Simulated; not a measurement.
Values are calculated unless marked as measured or tabulated.
Cf V, configuration [Rn] 5f8. Level of theory: scalar-relativistic Kohn-Sham, PBE, spin-polarised, spherical densities, finite nucleus; open shells are filled with parallel spins first (spin-orbit coupling, left out, can overturn this in heavy ions); Fermi nuclear charge, rms radius 5.84 fm (estimated from 0.836 A^(1/3) + 0.57 fm) (a radial shooting solver on a logarithmic mesh with Libxc functionals).

X-ray form factor f0, the Fourier transform of the density (f0(0) = 94):

sin(theta)/lambda (1/angstrom),f0 (electrons)
0.05,93.176
0.1,90.830
0.15,87.303
0.2,83.039
0.25,78.474
0.3,73.950
0.4,65.771
0.5,59.045
0.6,53.519
0.8,44.836
1,38.275
1.25,31.999
1.5,26.981
2,19.539

Cost: the calculation behind this took 0.35 s (wall time) on one thread (processor not recorded).
